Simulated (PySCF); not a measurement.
Broadened absorption spectrum of [NiCl(CO)3]-

Compound: [NiCl(CO)3]-, C3ClNiO3 (charge -1 and singlet state).
SMILES: `[O+]#[C-]->[Ni-]([Cl])(<-[C-]#[O+])<-[C-]#[O+]`

Computed, not measured: TDDFT CAM-B3LYP/def2-SVPD, vertical, gas phase, core orbitals frozen in the response in PySCF 2.14.0, density-fitted response routines. Isolated species at its PBE0-D3(BJ)/def2-SVP geometry, gas phase. The geometry's basis has no diffuse functions, a weakness for an anion.

Broadening: Gaussians 0.3 eV wide at half height, area fixed by f = 4.319×10⁻⁹ ∫ε dν̃. The width is an assumption, not a result. The curve ends short of the highest state used, and states not computed would add to its high-energy end.

| λ (nm) | ε (L mol⁻¹ cm⁻¹) |
| --- | --- |
| 290.9 | 5514 |
| 295.8 | 7336 |
| 300.7 | 9073 |
| 305.6 | 9163 |
| 310.5 | 7325 |
| 315.3 | 4722 |
| 320.2 | 2451 |
| 325.1 | 1054 |
| 330.0 | 393 |
| 334.9 | 148 |
| 339.8 | 83 |
| 344.7 | 77 |
| 349.6 | 82 |
| 354.4 | 79 |
| 359.3 | 67 |
| 364.2 | 50 |
| 369.1 | 33 |
| 374.0 | 20 |
| 378.9 | 11 |
| 383.8 | 5 |
| 388.7 | 2 |
| 393.5 | 1 |
| 398.4 | 0 |
| 403.3 | 0 |

(1) Where are the band maxima, and which computed states make them?

(2) Does any computed singlet lie in the visible range?

(3) On this curve, what absorbance would a 10⁻³ mol/L sample give at 308 nm over a 1 cm path?

(4) Coming from long wavelengths, where does ε first pass 100 L mol⁻¹ cm⁻¹?

Answers

(1) 351 nm (3.54 eV), ε about 82, made up of S1 (55%) and S2 (44%); 303 nm (4.09 eV), ε about 9400, made up of S3 (96%) (ε in L mol⁻¹ cm⁻¹; maxima over ε = 5, shares over 10%). The states used: S1 3.52 eV (f 0.0005); S2 3.54 eV (f 0.0004); S3 4.08 eV (f 0.101); S4 4.13 eV (f 0.0001); S5 4.17 eV (f 0.0012); S6 4.19 eV (f 0.0005); S7 4.38 eV (f 0.015); S8 4.38 eV (f 0.015); S9 4.46 eV (f 0.015); S10 4.66 eV (f 0.0000); S11 4.73 eV (f 0.0003); S12 4.74 eV (f 0.0003); S13 4.85 eV (f 0.0017); S14 4.86 eV (f 0.0000).

(2) No computed singlet lies in the visible range (380 to 750 nm); the lowest, at 352 nm, stands 0.26 eV above its violet end (3.26 eV); a Tamm–Dancoff triplet lies at 415 nm, without intensity as long as spin–orbit coupling is left out.

(3) 308 nm is 4.025 eV, where ε is about 8500 L mol⁻¹ cm⁻¹, so A = ε c l ≈ 8.5 (Beer–Lambert, with the gas-phase spectrum and the assumed width).

(4) At about 338 nm (3.67 eV), 0.15 eV above S1.

No detachment energy is given for this anion; states above it aren't bound, and a finite basis only mimics them.

Time and hardware: the TDDFT CAM-B3LYP/def2-SVPD run behind this (8 atoms in its input) took 65 s on one thread of Arm Neoverse V2, with a peak memory of 0.87 GiB. The host was shared, so the time is rough.
